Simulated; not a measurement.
**Match the barriers**

Saddle point of CH6AlNOS, singlet (CH₆AlNOS ([CH3][NH][Al]([OH])[SH]) → AlHSO ([OH][Al][S]) + CH₅N ([CH3][NH2]) (still joined by a long Al–N bond); bonds formed: N2–H5; bonds broken: S4–H5; bonds weakened to dative contacts: Al1–N2), PBE0-D4/def2-TZVP structure:

```
11
angstrom
Al -0.0269 -0.3452 1.3174
N -0.5801 0.3375 -0.3374
C 0.2525 0.2876 -1.5343
S 0.2139 1.5787 2.1233
H -0.3040 1.3858 0.5712
O 0.1196 -2.0047 1.5796
H -1.5646 0.3014 -0.5737
H 1.2866 0.5148 -1.2612
H -0.0639 1.0341 -2.2667
H 0.2410 -0.6956 -2.0145
H 0.4259 -2.3945 2.3964
```

Program: an electronic-structure code. Basis: def2-TZVPP, with def2-QZVPP for the basis limit. Cores are frozen in the correlated methods. Extrapolation: Hartree–Fock as exp(−7.88 √X), correlation as X^−2.97. Four methods, as single points on the PBE0-D4 structures, gave these electronic barriers from the start structure: 0.994, 1.119, 1.351, 1.857 eV.

Task: The methods were, in alphabetical order, CCSD(T), HF, PBE-D4, r2SCAN-D4. Which gave which? (Judge from chemistry; the calculation decides.)

Result: Computed: PBE-D4 0.994; r2SCAN-D4 1.119; CCSD(T) 1.351; HF 1.857 eV. For comparison, CCSD(T) at an estimated basis limit (MP2 extrapolated from triple and quadruple zeta, plus CCSD(T) − MP2 in triple zeta) gives 1.329 eV.

T1 diagnostic: at most 0.014.

Labels in which every atom is bracketed show which atoms are joined, not bond orders.

For scale, one of the runs: CCSD(T)/def2-TZVPP, 261 basis functions, launched by `dft run in.yaml --threads 8 --pin off --events-out ev --progress --plain --max-ram 19148MiB`. Time: 89 s of wall clock on 8 CPU threads of an Arm Neoverse V1; the host was shared. Peak host memory: 6 GiB.
